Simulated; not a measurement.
Bonds to the group Y in adamantane-like cage (HSn)3(YSn)S6. All species are isolated molecules in the gas phase. Each species was relaxed from one start; no search for lower structures was made at this level. In the def2 sets, heavy atoms carry core potentials. Strings in code marks are SMILES.

The dipole moment from two functionals at the same geometries (PBE0-D3(BJ)/def2-SVP), both: PBE-D3(BJ)/def2-SVP and CAM-B3LYP-D3(BJ)/def2-SVP.

```tsv
species	CAM-B3LYP-D3(BJ)/def2-SVP (D)
group removed as a radical (adamantane-like cage (HSn)3(Sn)S6, radical)	0.19
Y = methyl (adamantane-like cage (HSn)3(methylSn)S6)	1.38
Y = isopropyl (adamantane-like cage (HSn)3(isopropylSn)S6)	1.90
Y = vinyl (adamantane-like cage (HSn)3(vinylSn)S6)	1.35
```

Q: What does PBE-D3(BJ)/def2-SVP give for each?

A: 
- group removed as a radical (adamantane-like cage (HSn)3(Sn)S6, radical): 0.07
- Y = methyl (adamantane-like cage (HSn)3(methylSn)S6): 1.51
- Y = isopropyl (adamantane-like cage (HSn)3(isopropylSn)S6): 2.14
- Y = vinyl (adamantane-like cage (HSn)3(vinylSn)S6): 1.50
Over these rows, drawn at random from the members with no instability flagged (it was tested for open shells, ions and some series alone), PBE minus CAM-B3LYP-D3(BJ): mean +0.10 D, from -0.11 D to +0.24 D.
